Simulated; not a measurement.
A set of 12 reactions (group exchange), with CCSD(T)/CBS values in kJ/mol:

```tsv
reaction	ΔE
`C[SiH]([GeH3])C#N` + CH₄ → `C[SiH](C)[GeH3]` + `C#N`	52.6
`C=C[Si@@H](N)O[Si@H](N)Cl` + `CC` → `C=C[SiH](N)CC` + `N[SiH](O)Cl`	140.7
`FB(CCl)[SiH2]S` + `[ZnH2]` → `F[B]([ZnH])CCl` + `[SiH3]S`	4.2
`C[O][AlH][SH]` + `COCC(=N)O` → `N=[C](O)[AlH][SH]` + `COCOC`	170.4
`CB(S)CCl` + `C1=CN1` → `ClCC1=CN1` + `CBS`	26.0
`NC[O][SbH2]` + `COCC=O` → `CO[CH2][SbH2]` + `NCOC=O`	-21.4
`C=[CH][GaH][Cl]` + GeH₄ → `C=[CH][GaH][GeH3]` + HCl	92.7
`N=C[SiH](N)F` + `CO[SiH](N)O` → `CO[Si@@H](N)[Si@H](N)F` + `N=CO`	131.9
`[CH3][Ge]([NH2])([F])[Cl]` + SiH₄ → `[CH3][Ge]([F])([SiH3])[Cl]` + NH₃	7.3
`C=C[Si@@H](N)O[Si@H](N)Cl` + CH₃OH → `N[SiH](O)Cl` + `C=C[SiH](N)OC`	20.0
`F[SiH2]O[SiH2]Cl` + CH₄ → `C[SiH2]O[SiH2]Cl` + H–F	149.3
`O=[CH][GaH2]` + `[NH2][AlH2]` → `[NH2][AlH][GaH2]` + `C=O`	-44.9
```

Program: an electronic-structure code. Geometries: PBE0-D4/def2-TZVP. ΔE: electronic, gas phase. CCSD(T)/CBS adds triple-zeta CCSD(T) − MP2 to the extrapolated MP2 energy (def2 sets, frozen cores). This one scheme is used for every species. DFT in def2-TZVPP. B3LYP here is the variant with VWN-RPA as its local correlation; programs differ in this. def2 core potentials past Kr. For Ga, Ge, Sb outer-core shells are correlated without core-valence functions, which leaves a few kJ/mol of doubt a bond. Scalar relativity is left out up to krypton. One conformer a species, not always the lowest.

Problem. Give the mean, mean absolute and largest difference (level minus CCSD(T)/CBS, kJ/mol) for: r2SCAN-D4, ωB97X-V, ωB97M-V, PBE, r2SCAN, PBE0, B3LYP, HF/def2-TZVPP, MP2/def2-TZVPP, SCS-MP2/def2-TZVPP, HF/def2-QZVPP, MP2/def2-QZVPP, MP2/CBS(def2), CCSD/CBS(def2). (Best estimate.)

Solution. The calculation gave: 
```
             level  mean  mean absolute  largest
         r2SCAN-D4  -1.0            5.2    -19.2
           ωB97X-V  -0.5            4.2    -17.4
           ωB97M-V   0.1            2.5     -6.3
               PBE  -9.3            9.8    -38.2
            r2SCAN  -1.1            5.4    -17.6
              PBE0  -6.1            6.7    -26.3
             B3LYP  -1.3            6.6     12.9
     HF/def2-TZVPP   8.3           12.8     28.7
    MP2/def2-TZVPP   1.4            3.7      9.2
SCS-MP2/def2-TZVPP   2.8            5.0     11.8
     HF/def2-QZVPP   9.2           13.3     29.6
    MP2/def2-QZVPP   1.8            3.1      6.7
     MP2/CBS(def2)   1.5            2.5      7.2
    CCSD/CBS(def2)   1.1            1.9      3.9
```

The largest T1 diagnostic in the set is 0.017, for `O=[CH][GaH2]` (customary mark 0.02).

CCSD(T)/CBS is a level of theory with its own doubt, and the functionals carry their triple-zeta basis error, so these figures describe this set and don't rank the functionals.

Wall-clock times of runs on species here (2 to 17 atoms): PBE0-D4/def2-TZVPP single point (45 runs), 0.15 to 25 s each on 2 to 4 threads, plus one NVIDIA H100 GPU for 6 of the runs; wB97X-V/def2-TZVPP single point (45 runs), 0.4 to 31 s each on 2 to 4 threads, plus one NVIDIA H100 GPU for 6 of the runs; MP2/def2-QZVPP single point (30 runs), 3 to 60 s each on 2 to 4 threads, plus one NVIDIA H100 GPU for 6 of the runs; PBE0-D4/def2-TZVP vibrational analysis (36 runs), 1.2 s to 5.6 min each on 2 to 4 threads, plus one NVIDIA H100 GPU for 2 of the runs. They ran on various AMD EPYC, Arm Neoverse and Intel Xeon processors (where recorded). Some hosts and some GPUs were shared, so the times are rough. The program was a development build.
